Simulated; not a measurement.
Series: H-ended zinc-blende III-V and SiC nanodots of 14 atoms. Gas-phase values, no solvent. Each species was relaxed from one start; no search for lower structures was made at this level. In the def2 sets, heavy atoms carry core potentials.

Level of theory: PBE0-D3(BJ)/def2-SVP // PBE-D3(BJ)/def2-SVP. All candidates: neutral, multiplicity 1.

```yaml
dipole_moment: 11.91 D
LUMO: -1.18 eV
vertical ionisation energy (Delta-SCF): 7.98 eV
```

### Question
Say which member has these values.
A. C7Si7H20 nanodot
B. In7P7H20 nanodot
C. As7In7H20 nanodot
D. In7N7H20 nanodot

### Answer
D, In7N7H20 nanodot. The others give As7In7H20 nanodot: 10.49 D, -1.67 eV, 7.79 eV; In7P7H20 nanodot: 11.55 D, -1.44 eV, 7.85 eV; C7Si7H20 nanodot: 1.69 D, 0.13 eV, 8.93 eV
